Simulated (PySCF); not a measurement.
Here is a computed GFN2-xTB geometry (Å):
```
atom  x, y, z in Å
C1     1.6861   -0.4086    0.0855
C2     0.2779    0.0818    0.0059
Si3   -1.0975   -1.2222   -0.1183
C4     0.0187    1.3950    0.0488
C5    -1.2775    1.9316   -0.0132
N6    -2.3253    2.3994   -0.0589
H7     1.7916   -1.0994    0.9218
H8     1.9371   -0.9591   -0.8211
H9     2.3978    0.4066    0.2097
H10   -2.2152   -0.7041   -0.8979
H11   -1.4989   -1.5605    1.2489
H12   -0.5070   -2.3959   -0.7677
H13    0.8079    2.1359    0.1386
```

Neutral, closed shell.

Task: Which heavy atoms are bonded, and with what formal order?

Result: C1–C2 1.49 Å (single); C2–Si3 1.90 Å (single); C2–C4 1.34 Å (double); C4–C5 1.40 Å (single); C5–N6 1.15 Å (triple). Bonds to hydrogen (Å): C1–H7 1.09; C1–H8 1.09; C1–H9 1.09; Si3–H10 1.46; Si3–H11 1.46; Si3–H12 1.47; C4–H13 1.09.

Task: Give the structure as a SMILES string.

Result: `C/C([SiH3])=C/C#N`, C4H7NSi. Among its features: nitrile, C=C double bond, Si–H bond and C–Si bond.

Task: Classify the heavy atoms.

Result: C1: allylic carbon; C2: fully substituted alkene carbon; Si3: SiH3 silicon; C4: alkene CH carbon; C5: nitrile carbon; N6: nitrile nitrogen.

Task: What is the arrangement about Si3?

Result: It has 4 neighbours (C2, H10, H11, H12) and is tetrahedral (angles from 106.7° to 111.8°).

Task: What is the arrangement about C4?

Result: It has 3 neighbours (C2, C5, H13) and is planar (angles 123.5°, 122.1° and 114.4°, sum 360.0°, 0.00 Å off the plane of its three neighbours).

The TDDFT wB97X-D/def2-SVPD run behind this (13 atoms in its input) took 36 s of wall time on one thread (processor not recorded).
